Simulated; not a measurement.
Reaction (ligand exchange at the Si–C bond): `C#CC[SiH2]F` + `N[SiH2]S` → `N[SiH2]S[SiH2]F` + `C#CC`

Isolated molecules relaxed with PBE0-D4/def2-TZVP; ΔE leaves out vibrations. CCSD(T)/CBS adds triple-zeta CCSD(T) − MP2 to the extrapolated MP2 energy (def2 sets, frozen cores). This one scheme is used for every species. DFT in def2-TZVPP. One conformer a species, not always the lowest.

```csv
level,ΔE (kcal/mol),difference from CCSD(T)/CBS
PBE-D4,-18.4,-0.8
PBE0-D4,-18.3,-0.7
ωB97X-V,-17.3,0.3
ωB97M-V,-17.5,0.1
B2PLYP,-17.2,0.4
r2SCAN,-18.3,-0.7
MP2/def2-QZVPP,-18.1,-0.5
HF/CBS(def2),-16.4,1.2
MP2/CBS(def2),-18.4,-0.8
CCSD/CBS(def2),-17.2,0.4
CCSD(T)/CBS,-17.6,0
```

Largest T1 diagnostic among the species: 0.012.

The D4 term adds −1.0 kcal/mol with B3LYP and −0.6 kcal/mol with PBE0; it sums over pairs of atoms, weighted by their polarisabilities, and B3LYP, whose exchange is more repulsive, gets the larger term.

B3LYP here is the variant with VWN-RPA as its local correlation; programs differ in this.

CCSD(T)/CBS has its own doubt, a few kJ/mol and more with outer-core shells, so smaller differences from it don't rank the levels.

Wall times of runs on species here (7 to 11 atoms): PBE-D4/def2-TZVPP single point (4 runs), 0.7 to 4.2 s each; PBE0-D4/def2-TZVP vibrational analysis (3 runs), 21 s to 1.8 min each. They ran on 2 to 4 threads of Arm Neoverse V1 or Intel Xeon Platinum 8175M (where recorded). Some hosts were shared with other jobs. The program was a development build.
